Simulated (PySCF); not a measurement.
## Computed vibrations of Dy(OCH3)3

Dy(OCH3)3 (singlet in the valence; each metal's 4f electrons, 9 of them, lie in its core potential, out of spins and levels). PySCF 2.14.0, RKS B3LYP, Dy lcecp-1-SVP with ECP55, O def2-SVP, C def2-SVP, H def2-SVP; non-relativistic Hamiltonian with scalar-relativistic core potentials where named; density fitting; no spin-orbit coupling. Central differences of gradients.

```xyz
16

Dy    0.0000    0.0000   -0.0062
O     2.0665    0.0041    0.0047
C     3.4541   -0.0007    0.0171
H     3.8756    0.2997   -0.9636
H     3.8637    0.7032    0.7699
H     3.8654   -1.0037    0.2517
O    -1.0368    1.7876    0.0047
C    -1.7265    2.9917    0.0171
H    -2.1973    3.2065   -0.9636
H    -2.5408    2.9945    0.7699
H    -1.0635    3.8493    0.2517
O    -1.0297   -1.7917    0.0047
C    -1.7277   -2.9910    0.0171
H    -1.6783   -3.5062   -0.9636
H    -1.3229   -3.6977    0.7699
H    -2.8019   -2.8457    0.2517
```

Run from Python with OMP_NUM_THREADS=4. Where DIIS fails, smearing, a level shift and second-order steps follow.
It took 4 min on 4 threads of Arm Neoverse V1 (shared host).

(1) What are the harmonic wavenumbers and infrared intensities?

(2) Is this a minimum?

An lcecp potential fixes the number of 4f electrons, so in runs with it no electron can move into or out of that shell.

Results:

(1) Modes are labelled in C3; negative numbers are unstable modes, those under 60 cm⁻¹ near the noise; a finer grid moves soft modes by up to 10 cm⁻¹.
```csv
cm⁻¹,km/mol,symmetry
-34,–,a
-34,–,e
-34,–,e
14,4.8,a
50,0.1,e
50,0.1,e
106,0.0,a
160,0.1,e
160,0.1,e
178,31.3,e
178,31.3,e
200,106.4,a
418,0.0,a
429,126.7,e
429,126.7,e
1179,0.0,a
1180,60.1,e
1180,60.1,e
1181,1.1,e
1181,1.1,e
1181,4.0,a
1189,650.5,e
1189,650.5,e
1227,0.1,a
1470,3.5,e
1470,3.5,e
1470,0.0,a
1472,1.9,a
1473,2.0,e
1473,2.0,e
1475,62.1,e
1475,62.1,e
1481,0.0,a
2947,269.0,e
2947,269.0,e
2952,0.1,a
3010,0.0,a
3010,100.5,e
3010,100.5,e
3011,0.2,e
3011,0.2,e
3011,192.8,a
```

(2) Probably not: 3 unstable, though so soft as to be near the noise; the lowest moves the atoms so:
```
Dy   0.00  0.00  0.01
O    0.00  0.01  0.00
C    0.00  0.00 -0.02
H   -0.01  0.32  0.08
H    0.01 -0.25  0.21
H    0.00 -0.08 -0.34
O    0.00  0.00  0.00
C    0.00  0.00 -0.02
H   -0.27 -0.16  0.08
H    0.21  0.13  0.21
H    0.07  0.04 -0.34
O    0.00  0.00  0.00
C    0.00  0.00 -0.02
H    0.28 -0.15  0.08
H   -0.22  0.12  0.21
H   -0.07  0.04 -0.34
```
